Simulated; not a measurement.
# Abstraction of F: C2H2F2 + SiF3 → C2H2F + SiF4

Gas-phase species: C2H2F2 (vinylidene fluoride) `C=C(F)F`, singlet; SiF3 (trifluorosilyl) `F[Si](F)F`, doublet; C2H2F `C=[C]F`, doublet; SiF4 (silicon tetrafluoride) `F[Si](F)(F)F`, singlet. A radical takes F: the energy is the difference in strength between the C–F bond broken and the Si–F bond made.

Shapes, held fixed at every level: PBE0-D4/def2-TZVP. Programs: an electronic-structure code. The zero-point and thermal change to 298 K, harmonic and unscaled (PBE0-D4/def2-TZVP), is -3.6 kJ/mol.

```json
{"level": "HF/def2-SVP", "kind": "Hartree–Fock", "ΔH(298 K) (kJ/mol)": "-152.6", "core time (sum over the molecules)": "–"}
{"level": "HF/def2-TZVPP", "kind": "Hartree–Fock", "ΔH(298 K) (kJ/mol)": "-180.6", "core time (sum over the molecules)": "–"}
{"level": "B3LYP-D4/def2-TZVPP", "kind": "global hybrid", "ΔH(298 K) (kJ/mol)": "-137.6", "core time (sum over the molecules)": "22 s"}
{"level": "BHLYP-D4/def2-TZVPP", "kind": "global hybrid", "ΔH(298 K) (kJ/mol)": "-153.6", "core time (sum over the molecules)": "18 s"}
{"level": "PBE0-D4/def2-TZVPP", "kind": "global hybrid", "ΔH(298 K) (kJ/mol)": "-127.2", "core time (sum over the molecules)": "16 s"}
{"level": "r2SCAN0-D4/def2-TZVPP", "kind": "global hybrid", "ΔH(298 K) (kJ/mol)": "-147.7", "core time (sum over the molecules)": "29 s"}
{"level": "wB97M-V/def2-TZVPP", "kind": "range-separated hybrid", "ΔH(298 K) (kJ/mol)": "-140.2", "core time (sum over the molecules)": "56 s"}
{"level": "B2PLYP/def2-TZVPP", "kind": "double hybrid", "ΔH(298 K) (kJ/mol)": "-143.3", "core time (sum over the molecules)": "28 s"}
```

B2PLYP/def2-TZVPP gives ΔH(298 K) = -143.3 kJ/mol; the levels span -180.6 to -127.2. The median of the levels is -145.5. No measured value is set beside it here. Spin contamination: C2H2F (⟨S²⟩ up to 0.93). Open shells run unrestricted. Core time is wall time times threads, on shared x86 and Arm servers, and rough.

Cost: 36 timed runs behind this (inputs of 4 to 6 atoms) needed 0.9 to 80 s of wall time each (median 2.4 s), on 2 to 4 threads of Arm Neoverse V1 or Arm Neoverse V2 (where recorded). Of these: PBE0-D4/def2-TZVPP single point (4 runs), 0.9 to 2.7 s each; B3LYP-D4/def2-TZVPP single point (4 runs), 1.3 to 3.7 s each; r2SCAN0-D4/def2-TZVPP single point (4 runs), 1.9 to 3.7 s each; PBE0-D4/def2-TZVP vibrational analysis (4 runs), 21 to 80 s each. This isn't a like-for-like benchmark. Some hosts were shared with other jobs. The program was a development build.
